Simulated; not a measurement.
`[NH2][AlH][AlH2]` + `C=N` → `C=[N][AlH][NH2]` + `[AlH3]` at 600 K and 1 bar (cleavage of the Al–Al bond).

Gas-phase electronic energies from the program, PBE0-D4/def2-TZVP geometries. CBS: MP2 limit from def2 TZ/QZ plus the TZ coupled-cluster correction, frozen cores. This one scheme is used for every species. Each species was taken in one conformer, which may not be the lowest.

```tsv
species	CCSD(T)/CBS energy (Eh)	H − E (kJ/mol)	S (J/(mol·K))
`[NH2][AlH][AlH2]`	-541.74510	175.3	415.6
`C=N`	-94.52360	129.6	259.4
`C=[N][AlH][NH2]`	-392.51195	219.0	409.8
`[AlH3]`	-243.78045	74.2	242.3
```

H − E and S are ideal-gas, rigid-rotor, harmonic terms from PBE0-D4/def2-TZVP, for one conformer and one mirror image of each species. 1 Eh = 2625.50 kJ/mol, R = 8.31446 J/(mol·K).

Problem. By hand: ΔE, ΔH, ΔS and ΔG.

Solution. ΔE = (-392.51195) + (-243.78045) − (-541.74510) − (-94.52360) = -0.02370 Eh = -62.2 kJ/mol. Δ(H − E) = 219.0 + 74.2 − 175.3 − 129.6 = -11.7, so ΔH = -73.9 kJ/mol. ΔS = 409.8 + 242.3 − 415.6 − 259.4 = -22.9 J/(mol·K). ΔG = -73.9 − 600 × (-22.9)/1000 = -60.2 kJ/mol.

Problem. By hand: the equilibrium constant, and the temperature at which ΔG would vanish if ΔH and ΔS stayed fixed.

Solution. log₁₀ K = −ΔG/(RT ln 10) = 5.2. ΔG = 0 at ΔH/ΔS = 3227 K, far beyond where these terms or the molecules hold.

ΔH outweighs TΔS. A doubt of 5 kJ/mol in ΔE shifts log₁₀ K by 0.4 here. Other conformers and mirror images would add mixing entropy, several J/(mol·K) or more a flexible species. Modes under 60 cm⁻¹, often nearly free rotors, make the harmonic entropy too high. These are equilibria of isolated gas molecules and say nothing of rates. Largest T1 diagnostic: 0.013 (customary marks: 0.02 for closed shells, 0.045 for open ones).

Wall times of runs on species here (4 to 9 atoms): PBE0-D4/def2-TZVP relaxation (4 runs), 1.1 to 43 s each; PBE0-D4/def2-TZVP vibrational analysis (4 runs), 6 s to 2 min each. They ran on 2 threads of Arm Neoverse V1 (where recorded). Some hosts were shared, and the program was a development build.
